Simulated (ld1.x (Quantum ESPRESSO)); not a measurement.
mercury: TM pseudisation with PBEsol, scalar-relativistic reference atom.

Hg (Z = 80), norm-conserving Troullier–Martins (Kleinman–Bylander form), made with ld1.x (Quantum ESPRESSO) 7.5 (PBEsol, scalar-relativistic). Core [Xe], reference 4f14 5d10 6s1 6p0 (charge +1). Waves: 6p (bound, empty): rc 2.55 bohr; 5d (bound): rc 1.45 bohr; 4f (bound): rc 0.60 bohr; 6s (bound): rc 2.00 bohr. Local part: the s channel. Core correction: Bessel-smoothed model core inside 0.45 bohr.

All-electron outer shells of the reference configuration (PBEsol, scalar-relativistic, ld1.x):

```csv
shell,level (eV),outermost node (bohr),outermost maximum (bohr)
5s,-127.34,0.47,0.82
4f,-105.02,–,0.37
5p,-75.65,0.51,0.93
5d,-18.88,0.55,1.17
6s,-14.76,1.08,2.13
6p,-7.38,1.27,2.84
```

Problem. Tests: 4f14 5d10 6s2 6p0; 4f14 5d10 6s0 6p0; 4f14 5d9 6s0 6p0; 4f14 5d9 6s2 6p1; 4f14 5d10 6s1.5 6p0; 4f13 5d10 6s2 6p0; 4f14 5d10 6s1 6p1. Which has the largest error in its energy relative to the reference configuration, and how large is it?

Solution. 4f13 5d10 6s2 6p0, with -4248 meV (all-electron minus pseudo) on +97.55 eV.

A Bessel basis up to 400 Ry misses an occupied level by 3.54 Ry, so cutoffs and ghosts were not judged.

Run time: the run behind this took 1.8 s of wall time on one thread (processor not recorded).
